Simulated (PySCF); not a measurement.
# Highest orbital energy against ionisation energy along the noble gases

Calculated with PySCF 2.14, no spin-orbit coupling. Each cell gives −ε(HOMO) / ΔSCF in eV; NIST values include spin-orbit coupling, (s) semi-empirical, (t) theoretical.

```tsv
species	UHF	LDA	PBE	PBE0	r2SCAN	NIST (lowest levels)
Ne²⁺ (x2c-QZVPPall, spin-free X2C)	64.133 / 61.832	52.143 / 63.628	52.547 / 63.879	55.751 / 63.732	53.401 / 63.609	63.423
Ar²⁺ (x2c-QZVPPall, spin-free X2C)	40.435 / 39.386	34.103 / 40.841	34.152 / 40.711	36.008 / 40.712	34.576 / 40.675	40.735 ± 0.012 (s)
Kr²⁺ (x2c-QZVPPall, spin-free X2C)	35.157 / 34.333	29.999 / 35.843	29.872 / 35.524	31.477 / 35.542	30.321 / 35.623	35.838 ± 0.02
Xe²⁺ (x2c-QZVPPall, spin-free X2C)	30.067 / 29.380	25.935 / 30.867	25.745 / 30.509	27.099 / 30.528	26.074 / 30.523	31.05 ± 0.04 (s)
Rn²⁺ (x2c-QZVPPall, spin-free X2C)	28.171 / 27.535	24.425 / 29.065	24.191 / 28.681	25.458 / 28.690	24.461 / 28.604	29.4 ± 1 (s)
```

Task: How far is −ε(HOMO) from ΔSCF on average for each method, and why?

Result: UHF 1.10 eV; LDA -6.73 eV; PBE -6.56 eV; PBE0 -4.68 eV; r2SCAN -6.04 eV. Hartree-Fock orbital energies lack relaxation and so exceed the ΔSCF value; semilocal functionals have convex E(N) from self-interaction, so their HOMO lies far too high; exact exchange moves hybrids part of the way back.
